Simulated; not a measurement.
Cost against result

Saddle point of C₃H₉Al, closed shell (C₃H₉Al ([CH3][Al]([CH3])[CH3]) → C₂H₅Al ([CH2][Al][CH3]) + CH₄; bonds formed: C2–H4; bonds broken: Al1–C2, C3–H4), PBE0-D4/def2-TZVP structure:

```json
{"atom": "Al1", "x (Å)": "-0.5597", "y (Å)": "-0.0821", "z (Å)": "-0.3427"}
{"atom": "C2", "x (Å)": "0.7237", "y (Å)": "0.1141", "z (Å)": "1.4246"}
{"atom": "C3", "x (Å)": "-0.5840", "y (Å)": "-1.9074", "z (Å)": "-0.1694"}
{"atom": "H4", "x (Å)": "0.5072", "y (Å)": "-0.9933", "z (Å)": "0.6726"}
{"atom": "C5", "x (Å)": "-0.3398", "y (Å)": "1.4862", "z (Å)": "-1.4768"}
{"atom": "H6", "x (Å)": "-0.0100", "y (Å)": "0.6500", "z (Å)": "2.0353"}
{"atom": "H7", "x (Å)": "1.2696", "y (Å)": "-0.5327", "z (Å)": "2.1172"}
{"atom": "H8", "x (Å)": "1.4459", "y (Å)": "0.8248", "z (Å)": "1.0148"}
{"atom": "H9", "x (Å)": "-0.7007", "y (Å)": "-2.6515", "z (Å)": "-0.9567"}
{"atom": "H10", "x (Å)": "-0.8685", "y (Å)": "-2.3177", "z (Å)": "0.8028"}
{"atom": "H11", "x (Å)": "-0.9289", "y (Å)": "1.3905", "z (Å)": "-2.3928"}
{"atom": "H12", "x (Å)": "0.7077", "y (Å)": "1.6210", "z (Å)": "-1.7619"}
{"atom": "H13", "x (Å)": "-0.6623", "y (Å)": "2.3982", "z (Å)": "-0.9671"}
```

Barriers are electronic and count from the start structure reached by relaxing down the imaginary mode.

Basis: as named in each row; cores frozen in the correlated methods. B3LYP uses VWN-RPA correlation. Extrapolation: Hartree–Fock as exp(−7.88 √X), correlation as X^−2.97.

Times are rough, for one single point on 4 threads of a shared host (Arm Neoverse V2).

The estimate by CCSD(T) at an estimated basis limit (MP2 extrapolated from triple and quadruple zeta, plus CCSD(T) − MP2 in triple zeta) is 3.444 eV.

```
      method       basis  time (s)  barrier (eV)  method less estimate
          HF      STO-3G   under 1         7.311                 3.866
      PBE-D4      STO-3G   under 1         5.078                 1.633
       SPW92    def2-SVP   under 1         2.892                -0.552
    B3LYP-D4       6-31G   under 1         3.645                 0.200
     PBE0-D4    def2-SVP   under 1         3.363                -0.082
      PBE-D4    def2-SVP   under 1         3.074                -0.370
       SPW92  def2-TZVPP         1         2.870                -0.575
      PBE-D4  def2-TZVPP         2         3.055                -0.389
     BLYP-D4  def2-TZVPP         2         3.175                -0.269
    B3LYP-D4  def2-TZVPP         2         3.387                -0.057
    BHLYP-D4  def2-TZVPP         2         3.696                 0.252
     PBE0-D4  def2-TZVPP         2         3.323                -0.122
CAM-B3LYP-D4  def2-TZVPP         2         3.534                 0.090
     CCSD(T)    def2-SVP         3         3.550                 0.106
   r2SCAN-D4  def2-TZVPP         3         3.238                -0.207
     wB97M-V    def2-SVP         4         3.514                 0.069
  r2SCAN0-D4  def2-TZVPP         4         3.424                -0.020
      B2PLYP  def2-TZVPP         4         3.443                -0.002
    PBE-QIDH  def2-TZVPP         4         3.493                 0.048
  RPA on PBE  def2-TZVPP         6         3.411                -0.033
     wB97X-V  def2-TZVPP         6         3.581                 0.136
      B97M-V  def2-TZVPP         7         3.391                -0.054
     wB97M-V  def2-TZVPP         8         3.479                 0.034
         MP2  def2-QZVPP        20         3.415                -0.030
     CCSD(T)  def2-TZVPP        92         3.463                 0.019
```

All methods are single points on the PBE0-D4 structures.

T1 diagnostic: at most 0.014. The restricted Hartree–Fock reference is unstable towards an unrestricted one at one or more of these structures.

Labels in which every atom is bracketed show which atoms are joined, not bond orders.
